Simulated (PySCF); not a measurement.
Intended: C8H9 (SMILES Cc1[c]cc(C)cc1), doublet, geometry from GFN2-xTB, M06L/STO-3G (PySCF).

Input for PySCF:
```python
from pyscf import gto, scf, dft

mol = gto.Mole()
mol.atom = '''
    C     2.91742590   -0.17673223    0.31672927
    C     1.42943026   -0.08869902    0.16920062
    C     0.80206715   -0.24088714   -1.06956699
    C    -0.57238860   -0.14711991   -1.18853431
    C    -1.38289773    0.10145606   -0.08961078
    C    -2.87338756    0.18291683   -0.22275864
    C    -0.76540901    0.25573044    1.15673240
    C     0.58853417    0.15451996    1.22260028
    H     3.37915226   -0.51513385   -0.60763733
    H     3.17866171   -0.86730227    1.11669960
    H     3.32692235    0.80022219    0.57312665
    H     1.40921459   -0.43478628   -1.94365835
    H    -1.02814033   -0.27008641   -2.16142229
    H    -3.31720484    0.66572598    0.64450429
    H    -3.29692110   -0.81842769   -0.31004307
    H    -3.14799907    0.74228954   -1.11539295
    H    -1.36393282    0.45038901    2.03507240
'''
mol.basis = 'sto-3g'
mol.spin = 1
mol.verbose = 4
mol.build()

mf = dft.RKS(mol)
mf.xc = 'm06l'
mf.kernel()
```

The log (banner, timings and long lists left out):

```
PySCF version 2.14.0

[INPUT] verbose = 4
[INPUT] num. atoms = 17
[INPUT] num. electrons = 57
[INPUT] charge = 0
[INPUT] spin (= nelec alpha-beta = 2S) = 1
[INPUT] symmetry False subgroup None
[INPUT] Mole.unit = angstrom
[INPUT] Symbol           X                Y                Z      unit          X                Y                Z       unit  Magmom
[...]
nuclear repulsion = 330.843992802741
number of shells = 33
number of NR pGTOs = 147
number of NR cGTOs = 49
basis = sto-3g
ecp = {}

******** <class 'pyscf.dft.roks.ROKS'> ********
method = ROKS
initial guess = minao
damping factor = 0
level_shift factor = 0
DIIS = <class 'pyscf.scf.diis.CDIIS'>
diis_start_cycle = 1
diis_space = 8
diis_damp = 0
SCF conv_tol = 1e-09
SCF conv_tol_grad = None
SCF max_cycles = 50
direct_scf = True
direct_scf_tol = 1e-13
num. doubly occ = 28  num. singly occ = 1
XC library pyscf.dft.libxc version 7.1.2
    S. Lehtola, C. Steigemann, M. J. T. Oliveira, and M. A. L. Marques,  SoftwareX 7, 1–5 (2018)
XC functionals = m06l
    Y. Zhao and D. G. Truhlar,  J. Chem. Phys. 125, 194101 (2006)
    Y. Zhao and D. G. Truhlar,  J. Chem. Phys. 125, 194101 (2006)
    Y. Zhao and D. G. Truhlar,  Theor. Chem. Acc. 120, 215 (2008)
radial grids:
    Treutler-Ahlrichs [JCP 102, 346 (1995); DOI:10.1063/1.469408] (M4) radial grids

becke partition: Becke, JCP 88, 2547 (1988); DOI:10.1063/1.454033
pruning grids: <function nwchem_prune>
grids dens level: 3
symmetrized grids: False
atomic radii adjust function: <function treutler_atomic_radii_adjust>
small_rho_cutoff = 0
Set gradient conv threshold to 3.16228e-05
tot grids = 201216
init E= -307.421005024842
[...]
cycle= 1 E= -306.285811148411  delta_E= 1.14  |g|= 0.212  |ddm|=    4
[...]
cycle= 2 E= -306.296010927666  delta_E= -0.0102  |g|= 0.179  |ddm|= 0.456
[...]
cycle= 3 E= -306.306980514296  delta_E= -0.011  |g|= 0.0331  |ddm|= 0.201
[...]
cycle= 4 E= -306.307294884214  delta_E= -0.000314  |g|= 0.0199  |ddm|= 0.0519
[...]
cycle= 5 E= -306.307435292826  delta_E= -0.00014  |g|= 0.00701  |ddm|= 0.0269
[...]
cycle= 6 E= -306.307454452761  delta_E= -1.92e-05  |g|= 0.0023  |ddm|= 0.00969
[...]
cycle= 7 E= -306.307456423001  delta_E= -1.97e-06  |g|= 0.000847  |ddm|= 0.00316
[...]
cycle= 8 E= -306.307456655756  delta_E= -2.33e-07  |g|= 0.000313  |ddm|= 0.00108
[...]
cycle= 9 E= -306.307456691384  delta_E= -3.56e-08  |g|= 7.29e-05  |ddm|= 0.000389
[...]
cycle= 10 E= -306.307456693357  delta_E= -1.97e-09  |g|= 2.36e-05  |ddm|= 9.78e-05
[...]
cycle= 11 E= -306.307456693558  delta_E= -2.02e-10  |g|= 2.77e-06  |ddm|= 2.57e-05
[...]
Extra cycle  E= -306.307456693555  delta_E= 3.41e-12  |g|= 4.62e-06  |ddm|= 8.44e-06
converged SCF energy = -306.307456693555
```

Find the mistake and give the fix.

A restricted method was typed for an open shell. The run ends without an error, but with the result of another method (restricted open-shell): -306.30746 Eh against -306.30892 Eh for the correct input (0.92 kcal/mol). Signs: <S^2> 0.75 in place of 0.77. Mend: use the unrestricted one.
```diff
-mf = dft.RKS(mol)
+mf = dft.UKS(mol)
 mf.xc = 'm06l'
```
